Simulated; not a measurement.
All-electron atom: Hf+ in [Xe] 4f14 5d1 6s2.

All-electron calculation, Dirac Kohn-Sham, PBE, spin-unpolarised, spherical densities, point nucleus; open shells fill j = l - 1/2 first. Program: a radial shooting solver on a logarithmic mesh with Libxc functionals.

Energy parts (eV):
part                       energy
total                  -410822.77
kinetic                 459654.48
electron-nucleus      -1022610.29
Hartree                 160552.93
exchange-correlation     -8419.89

Orbitals (lengths in bohr, moments of r in powers of bohr; <r^-3> diverges for s and p1/2):
orbital,occ.,eigenvalue (eV),<r^-3>,<r>
1s1/2,2,-65210.34,-,0.01898
2s1/2,2,-11152.43,-,0.07976
2p1/2,2,-10650.75,-,0.06612
2p3/2,4,-9458.795,14850,0.07385
3s1/2,2,-2548.010,-,0.2081
3p1/2,2,-2325.841,-,0.1981
3p3/2,4,-2070.394,3319,0.2125
3d3/2,4,-1694.835,571.2,0.1863
3d5/2,6,-1639.130,490.4,0.1908
4s1/2,2,-520.6240,-,0.4681
4p1/2,2,-429.6363,-,0.4746
4p3/2,4,-371.1928,759.5,0.5075
4d3/2,4,-221.7924,113.4,0.5286
4d5/2,6,-211.0924,95.38,0.5401
4f5/2,6,-26.9155,16.00,0.6693
4f7/2,8,-25.1703,15.23,0.6818
5s1/2,2,-76.0283,-,1.134
5p1/2,2,-50.2191,-,1.261
5p3/2,4,-42.3639,99.99,1.367
5d3/2,1,-10.9385,6.200,2.134
5d5/2,0,-10.3760,5.026,2.208
6s1/2,2,-11.8099,-,3.121

The highest occupied level is 5d3/2 at -10.938 eV. For comparison, the ionisation energy in NIST's Atomic Spectra Database is 14.61 eV (theoretical). In exact Kohn-Sham theory the highest level is minus the ionisation energy, but local and semilocal functionals leave it too shallow, through self-interaction and a potential that decays too fast; potentials with the right tail come closer.

Beside tabulated values, note that spin-unpolarised runs miss the spin-polarisation part of the exchange energy of open shells.

Cost: the run behind this needed 0.27 s (wall time) on one thread (processor not recorded).
